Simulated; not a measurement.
Basis-set series for `C[N]1B[SiH2][AlH]1`. Charge 0, multiplicity 1. All single points use the PBE0-D4/def2-TZVP geometry.

| atom | x (Å) | y (Å) | z (Å) |
| --- | --- | --- | --- |
| C1 | -0.6607 | -0.9169 | 1.6068 |
| N2 | -0.2551 | -0.1883 | 0.4212 |
| B3 | 0.9605 | -0.4040 | -0.2570 |
| Si4 | 0.9986 | 0.8920 | -1.8426 |
| Al5 | -1.0191 | 1.1458 | -0.5810 |
| H6 | 0.0997 | -1.6471 | 1.8935 |
| H7 | -1.6015 | -1.4485 | 1.4372 |
| H8 | -0.8197 | -0.2373 | 2.4492 |
| H9 | 1.7496 | -1.2276 | 0.1231 |
| H10 | 2.0323 | 1.9640 | -1.8216 |
| H11 | 0.9537 | 0.2980 | -3.2077 |
| H12 | -2.4383 | 1.7697 | -0.2212 |

```
functional       basis  functions  energy (Eh)  HOMO (eV)  LUMO (eV)
   PBE0-D4    def2-SVP        113   -653.23163      -6.46      -1.43
   PBE0-D4  def2-QZVPP        521   -653.57197      -6.47      -1.50
   ωB97M-V    def2-SVP        113   -653.50072      -8.38       0.28
   ωB97M-V  def2-QZVPP        521   -653.84659      -8.42       0.00
```

**Question.** Give the rows for def2-TZVPP. (Best estimate.)

**Answer.** The program gave:
```csv
functional,basis,functions,energy (Eh),HOMO (eV),LUMO (eV)
PBE0-D4,def2-TZVPP,275,-653.54812,-6.46,-1.47
ωB97M-V,def2-TZVPP,275,-653.82379,-8.42,0.17
```

Positive LUMOs are unbound and depend on the basis.

Wall times of runs on this molecule (12 atoms): PBE0-D4/def2-SVP single point, 1.3 s; wB97M-V/def2-SVP single point, 5.5 s; PBE0-D4/def2-QZVPP single point, 11 s; wB97M-V/def2-TZVPP single point, 14 s; wB97M-V/def2-QZVPP single point, 25 s; PBE0-D4/def2-TZVP vibrational analysis, 3 min. They ran on 4 threads of Arm Neoverse V1. The hosts were shared, and the program was a development build.
